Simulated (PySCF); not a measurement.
Correlation energy of Rn (radon, neutral)

[Xe] 4f14 5d10 6s1 6p6 7s1, high-spin 3S determinant (an excited configuration). All numbers are calculated (PySCF 2.14, the spin-free X2C one-electron Hamiltonian (Gaussian nucleus), in aug-cc-pVTZ-DK3 (9s8p6d3f, 84 functions)). Frozen: [Xe] 4f14 5d10; 8 electrons correlated.

MP2 pair energies summed by pair of shells (mhartree):

```tsv
pair	energy	share (%)
6p-6p	-152.47	82.5
6s-6p	-16.69	9.0
6p-7s	-15.50	8.4
6s-7s	-0.26	0.1
```

Total MP2 correlation energy: -184.93 mhartree.

Same-spin part -37.15 and opposite-spin part -147.78 mhartree; SCS-MP2 scales them by 1/3 and 6/5 to -189.71 mhartree.
